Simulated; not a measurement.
Md3.5+, configuration [Rn] 5f10.5 6d1 (fractional occupations, a model configuration). Calculated with a radial shooting solver on a logarithmic mesh with Libxc functionals: scalar-relativistic Kohn-Sham, LDA (Slater exchange, Perdew-Wang correlation), spin-unpolarised, spherical densities, finite nucleus; Fermi nuclear charge, rms radius 5.89 fm (estimated from 0.836 A^(1/3) + 0.57 fm).

Unscreened Slater integrals over Kohn-Sham orbitals (eV).

integral    value
F0(6d,6d)  11.678
F2(6d,6d)  6.3290
F4(6d,6d)  4.2630
F0(6d,5f)  14.340
F2(6d,5f)  4.5926
F4(6d,5f)  2.3870
G1(6d,5f)  2.1504
G3(6d,5f)  1.7400
G5(6d,5f)  1.3488
F0(6d,6p)  13.359
F2(6d,6p)  6.5477
G1(6d,6p)  7.2514
G3(6d,6p)  4.5769
F0(6d,6s)  13.999
G2(6d,6s)  3.5030
F0(5f,5f)  24.957
F2(5f,5f)  12.500
F4(5f,5f)  8.2116
F6(5f,5f)  6.0494
F0(5f,6p)  18.984
F2(5f,6p)  8.1302
G2(5f,6p)  4.8499
G4(5f,6p)  3.6671
F0(5f,6s)  22.049
G3(5f,6s)  6.5480
F0(6p,6p)  16.535
F2(6p,6p)  9.0759
F0(6p,6s)  18.090
G1(6p,6s)  11.060
F0(6s,6s)  20.449

Derived for the open shells (J is the average intra-shell exchange parameter used in DFT+U). 5f: F4/F2 = 0.657, F6/F2 = 0.484, J = (286 F2 + 195 F4 + 250 F6)/6435 = 1.039 eV. 6d: Racah B = F2/49 - 5 F4/441 = 0.08083 eV, C = 35 F4/441 = 0.3383 eV, C/B = 4.19, F4/F2 = 0.674, J = (F2 + F4)/14 = 0.7566 eV.

Time and hardware: the calculation behind this took 0.14 s (wall time) on one thread (processor not recorded).
